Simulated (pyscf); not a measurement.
**F–C•(O–Si(F)(F)–F)–Si(F)(F)–F, doublet**

Gas-phase minimum from PySCF at ωB97X-D3(BJ)/def2-SVP, one conformer. Other isomers of F–C•(O–Si(F)(F)–F)–Si(F)(F)–F were not searched in full and may lie lower. 

```xyz
11

F      0.5674    -0.7709     1.6270
C     -0.3074    -0.2731     0.7652
O     -0.4344    -1.0339    -0.3341
Si    -1.0086    -0.7015    -1.8395
F     -2.5871    -0.8680    -1.9147
F     -0.5852     0.7803    -2.2474
F     -0.3397    -1.7448    -2.8348
Si    -1.1501     1.3161     1.0663
F     -0.2226     2.6132     0.9355
F     -2.2853     1.3794    -0.0684
F     -1.8157     1.3838     2.5185
```
Charge 0, spin multiplicity 2.

Bond lengths (Å): F1–C2 1.325, C2–O3 1.343, C2–Si8 1.824, O3–Si4 1.645, Si4–F5 1.589, Si4–F6 1.594, Si4–F7 1.590, Si8–F9 1.600, Si8–F10 1.606, Si8–F11 1.599. Bond angles (°): F1–C2–O3 112.5, F1–C2–Si8 121.7, O3–C2–Si8 125.8, C2–O3–Si4 131.9, O3–Si4–F5 111.6, O3–Si4–F6 109.2, O3–Si4–F7 107.1, F5–Si4–F6 110.4, F5–Si4–F7 108.6, F6–Si4–F7 109.8, C2–Si8–F9 115.2, C2–Si8–F10 104.1, C2–Si8–F11 112.3, F9–Si8–F10 108.7 (the first ones only).

Properties at ωB97X-D3(BJ)/def2-SVP:

```json
{
  "harmonic_wavenumbers_unscaled": "8, 19, 67, 84, 112, 123, 205, 224, 246, 270, 292, 318, 321, 363, 379, 411, 470, 595, 808, 873, 983, 996, 1009, 1036, 1038, 1341, 1446 cm⁻¹",
  "zero_point_energy": "20.1 kcal/mol",
  "rotational_symmetry_number": "1",
  "Entropy of this conformer at 298 K and 1 atm, rigid rotor and harmonic oscillator, modes under 100 cm⁻¹ raised to 100": "465.4 J/(mol K)",
  "dipole_moment": "0.57 D",
  "Spin expectation value S2": "0.753"
}
```

Single-point totals, which compare only within one level:

```tsv
level	total energy (hartree)
ωB97X-D3(BJ)/def2-TZVP	-1392.11068
PBE/def2-TZVP	-1390.93956
r²SCAN/def2-TZVP	-1391.64404
B3LYP-D3(BJ)/def2-TZVP	-1392.06939
PBE0-D3(BJ)/def2-TZVP	-1390.99668
M06-2X/def2-TZVP	-1391.72503
ωB97M-D3(BJ)/def2-TZVP	-1392.25427
```

The lowest mode is so soft that the shape along it may change with the basis. Soft torsions are taken as harmonic, which can shift the entropy by several J/(mol K).
